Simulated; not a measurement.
Energy profile

The step: CH₆AlNS ([CH3][NH][AlH][SH]) → CH₅N ([CH3][NH2]) + AlHS ([AlH][S]) (still joined by a long Al–N bond); bonds formed: N2–H5; bonds broken: S4–H5; bonds weakened to dative contacts: Al1–N2 (atoms numbered as in the saddle structure below).

```
atom    x (Å)    y (Å)    z (Å)
 Al1  -1.5543   0.6120   0.1316
  N2   0.3271   0.4426   0.0924
  C3   1.0104  -0.8371   0.2446
  S4  -1.6125   0.9697  -1.9389
  H5  -0.1745   0.7248  -1.2030
  H6  -2.4522   0.4475   1.4152
  H7   0.8938   1.2038   0.4483
  H8   2.0234  -0.7959  -0.1631
  H9   1.0730  -1.1643   1.2876
 H10   0.4658  -1.6031  -0.3147
```

Electronic energies by CCSD(T) at an estimated basis limit (MP2 extrapolated from triple and quadruple zeta, plus CCSD(T) − MP2 in triple zeta), on PBE0-D4/def2-TZVP structures; CH6AlNS, closed shell; no counterpoise correction. Computed with an electronic-structure code (basis: def2-TZVPP and def2-QZVPP); correlated methods freeze the cores. Extrapolation: Hartree–Fock as exp(−7.88 √X), correlation as X^−2.97.

Q: Give the profile in eV, counted from the start structure. (An estimate is asked for; the value comes from the calculation.)

A: Computed:
```json
{"point": "start structure", "eV": "0.000"}
{"point": "saddle", "eV": "1.353"}
{"point": "end structure", "eV": "0.527"}
{"point": "separated: AlHS (linked as [AlH][S]; Al1, S4, H6; singlet) + CH5N (linked as [CH3][NH2]; N2, C3, H5, H7, H8, H9, H10; singlet)", "eV": "1.944"}
```

No T1 diagnostic of these runs exceeds 0.019.

For scale, one of the runs: CCSD(T)/def2-TZVPP, 230 basis functions, launched by `dft run in.yaml --threads 4 --pin off --events-out ev --progress --plain --max-ram 9574MiB`. The run took 59 s on 4 CPU threads of an Arm Neoverse V1 (shared host), with 3.7 GiB of host memory at its peak.
